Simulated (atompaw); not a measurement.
# Logarithmic derivatives: Ni (Z = 28), PAW (atompaw)

```
Element                 : nickel (Ni)
Generator               : atompaw 4.2.0.5
Type                    : PAW
Functional              : PBEsol
Relativity              : scalar-relativistic
Frozen core             : [Ar]
Valence charge          : 10
Reference configuration : 3d8 4s1.75 4p0.25
Partial waves           : 4s (bound): rc 1.70 bohr; 4s channel at 0.45 Ry: rc 3.00 bohr; 4p (bound): rc 3.00 bohr; 4p channel at 0.45 Ry: rc 3.00 bohr; 3d (bound): rc 1.75 bohr; 3d channel at 0.5 Ry: rc 1.75 bohr
Local potential         : troulliermartins scheme with l = 3 at -0.5 Ry, radius 2.60 bohr
Core correction         : smooth core density matched at 2.40 bohr
Augmentation charge     : besselshape compensation charge, radius 2.35 bohr; PAW radius 3.00 bohr; waves and projectors: custom rrkj vanderbiltortho
```

The phase is arctan(r·u′/u) with u = r·R(r), unwrapped; energies in Ry, scanned from -3 to 5 Ry. A pole is an energy at which the radial function vanishes at the test radius. The pseudo phase is shifted by a multiple of π to meet the all-electron one at the reference energy, and phase errors are pseudo minus all-electron; the curves can meet again beyond the range given. Levels narrower than the energy grid can be missing from the lists of poles.

```tsv
channel	radius (bohr)	reference energy (Ry)	poles, all-electron	poles, pseudo	unbroken range about the reference energy with phases within 0.05 rad	phase error 1 Ry above the reference energy (rad)
s	3.02	-0.44	0.39	0.39, 2.60	below 1.9	-0.000
p	3.02	-0.11	1.23	1.23	below 2.8	-0.000
d	3.02	-0.69	-0.65, 2.77	-0.65, 2.77	the whole range	+0.000
```

Phases in the s channel:

```csv
E (Ry),all-electron,pseudo
-3.00,1.353,1.352
-2.76,1.340,1.339
-2.52,1.324,1.324
-2.28,1.305,1.305
-2.04,1.280,1.280
-1.80,1.248,1.247
-1.56,1.201,1.200
-1.32,1.127,1.127
-1.08,0.996,0.995
-0.84,0.697,0.697
-0.60,-0.107,-0.107
-0.36,-0.987,-0.987
-0.12,-1.327,-1.327
0.12,-1.476,-1.476
0.36,-1.562,-1.562
0.60,-1.622,-1.622
0.84,-1.671,-1.671
1.08,-1.717,-1.717
1.32,-1.764,-1.767
1.56,-1.820,-1.827
1.80,-1.893,-1.916
2.04,-2.000,-2.093
2.28,-2.180,-2.834
2.52,-2.533,-4.529
2.76,-3.196,-4.929
3.00,-3.843,-5.245
3.24,-4.181,-5.808
3.48,-4.353,-6.658
3.72,-4.452,-7.174
3.96,-4.517,-7.407
4.20,-4.563,-7.530
4.44,-4.598,-7.606
4.68,-4.625,-7.658
4.92,-4.648,-7.695
```

The atompaw run behind this took 9.2 s on one thread (processor not recorded).
